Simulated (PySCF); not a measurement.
**Vertical excitation energies**

Species: CH12OSi4.
Atom-mapped SMILES: `[CH3:1][O:2][Si@@H:3]([SiH3:4])[SiH2:5][SiH3:6]` (hydrogens: H7, H8, H9 on C1; H10 on Si3; H11, H12, H13 on Si4; H14, H15 on Si5; H16, H17, H18 on Si6)

Level of theory: TDDFT wB97X-D/def2-SVPD, vertical, gas phase, core orbitals frozen in the response (PySCF). Geometry: GFN2-xTB, one conformer, isolated molecule. GFN2-xTB frequencies show an imaginary mode (49i cm⁻¹), so this geometry is no minimum at that level. Torsions of this conformer, `[CH3:1][O:2][Si@@H:3]([SiH3:4])[SiH2:5][SiH3:6]`: C1–O2–Si3–Si4 55°, O2–Si3–Si5–Si6 24°.

Q: What does the calculation give for the low-lying excited states?

A: 

```csv
state,E (eV),E (hartree),f,"main configurations (H = HOMO, L = LUMO)"
S1,5.51,0.2025,0.093,H→L (91%)
S2,5.93,0.2181,0.078,H-1→L (90%)
S3,6.56,0.2410,0.140,H→L+1 (80%)
S4,6.88,0.2528,0.129,H-2→L (83%)
S5,7.00,0.2571,0.011,"H→L+2 (51%), H-1→L+1 (24%)"
S6,7.17,0.2635,0.026,"H-1→L+1 (60%), H→L+2 (26%)"
S7,7.27,0.2671,0.0064,"H-4→L (51%), H-3→L (24%)"
S8,7.35,0.2700,0.0035,"H-3→L (47%), H-4→L (20%), H-1→L+2 (10%)"
```

Triplets (Tamm–Dancoff): T1 4.91 eV, H→L (90%); T2 5.46 eV, H-1→L (85%); T3 5.94 eV, H→L+1 (78%).

The lowest singlet comes at 225 nm (532 kJ/mol) in the ultraviolet; it is of moderate strength; its leading configuration is HOMO→LUMO (91%). The strongest level in the table is S3 at 6.56 eV (189 nm, f = 0.140). Löwdin shares by element: HOMO silicon 54% or more, oxygen 22% (atoms not listed hold the other 24%); LUMO silicon 75% (atoms not listed hold the other 25%). Of the 8 states listed, 6 reach f = 0.01 and none stays under 0.0005. Orbital energies (eV): HOMO-3 -11.07, HOMO-2 -10.46, HOMO-1 -9.92, HOMO -9.47, LUMO 0.43, LUMO+1 1.44, LUMO+2 1.75. The listed states span 1.84 eV, and the widest gap between neighbours is 0.62 eV (S2 to S3). Singlets were solved by full linear response, triplets in the Tamm–Dancoff approximation.

On Arm Neoverse N1, one thread, shared host, this took 1.7 min of wall time and 1.1 GiB of memory at its peak.
